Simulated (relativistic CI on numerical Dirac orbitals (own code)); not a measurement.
Mt103+: sensitivity of the levels to the model

Base calculation: Dirac-Coulomb-Breit CI, separate exchange-only KLI orbitals for each configuration, QED by a radiative potential, unscaled Slater integrals.

Configuration list (outside the closed core 1s2): 2s²2p², 2s2p³, 2p⁴, 2s²2p3s, 2s²2p3p, 2s²2p3d, 2p³3s, 2p³3p, 2s2p²3s, 2p³3d, 2s2p²3p, 2s²2p4s, 2s²2p4p, 2s2p²3d, 2s²3s², 2s²2p4d. Levels of other configurations are missing.

Variants: (1) P86 correlation estimate; (2) configuration mixing switched off; (3) QED terms removed. Shifts of the energy above 2s²2p² ³P0, in eV, for the lowest level and the first level of each name with at least 55 % of one term (blank where a level changes its place among those of its configuration and J or its character, or is not in the variant):

```tsv
Level	Base	Δ(1)	Δ(2)	Δ(3)
2s²2p² ³P0	0.0	0.0	0.0	0.0
2s²2p² ³P1	9640.5	0.0	-3.8	+7.9
2s²2p² ¹D2	9650.8	0.0	-3.8	+7.9
2s²2p² ³P2	19406.7	0.0	+4.4	+16.9
2s²2p² ¹S0	19522.5	0.0	+5.6	+17.0
2s2p³ ³D°3	19862.6	-0.2	-5.5	+80.6
2s2p³ ³P°0	20013.2	-0.2	-5.4	+80.7
2s2p³ ¹D°2	20046.5	-0.2	-4.9	+80.7
2s2p³ ³P°1	20054.1	-0.2	-5.2	+80.7
2p⁴ ³P2	20643.2	-0.3	-14.2	+144.6
2p⁴ ¹S0	20760.7	-0.3	-15.2	+144.7
2s²2p3s ³P°0	28117.9	+1.3	-2.5	+2.6
2s²2p3s ³P°1	28119.8	+1.3	-4.0	+2.4
2s²2p3p ³D1	28265.3	+1.3	-4.2	+21.7
```

At this charge energies of transitions that change n are usually good to better than 1 %, and those within a shell (Δn = 0) to a few per cent.

Ionisation energy from the two ground configurations alone: base 48532.2 eV; QED terms removed 48562.2 eV. The NIST ASD value (theoretical) is 48500 eV.

LS names give the leading component of a level, which can be under half, so a name can repeat, a term be missing and a line seem to break the LS rules.

Time and hardware: 4 timed runs behind this took 0.29 to 0.93 s of wall time each, on one thread (processor not recorded).
